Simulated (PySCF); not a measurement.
The aim was a calculation of C3H7O, charge -1, singlet, at a GFN2-xTB geometry with HF/6-31G* run with PySCF.

The PySCF input:
```python
from pyscf import gto, scf

mol = gto.M(
    atom='''
O     0.072437    1.403210   -0.197336
C    -0.003743    0.039027    0.514568
H     0.678774    1.903421    0.355744
C    -1.295482   -0.576668   -0.043471
C     1.168255   -0.779392   -0.074952
H    -1.321613   -0.690325   -1.147815
H     1.156039   -0.896331   -1.179742
H    -2.156850    0.037738    0.236541
H     2.129441   -0.318226    0.186784
H    -1.440571   -1.573077    0.391220
H     1.161096   -1.786682    0.359086
''',
    basis='6-31g*',
    charge=-1,
    spin=1,
    verbose=4,
)

mf = scf.RHF(mol)
mf.kernel()
```

It wrote (shortened):

```
Traceback (most recent call last):
  File "input.py", line 3, in <module>
  File "site-packages/pyscf/gto/mole.py", line 119, in M
  File "site-packages/pyscf/gto/mole.py", line 2604, in build
  File "site-packages/pyscf/gto/mole.py", line 2392, in nelec
RuntimeError: Electron number 34 and spin 1 are not consistent
Note mol.spin = 2S = Nalpha - Nbeta, not 2S+1
```

Find the mistake and give the fix.

spin was given the multiplicity 2S+1, but PySCF reads 2S. The program stops before any SCF cycle: `RuntimeError: Electron number 34 and spin 1 are not consistent`. Mend: spin=0.
```diff
     charge=-1,
-    spin=1,
+    spin=0,
 )
```
The mended run converges to -192.40026 Eh.
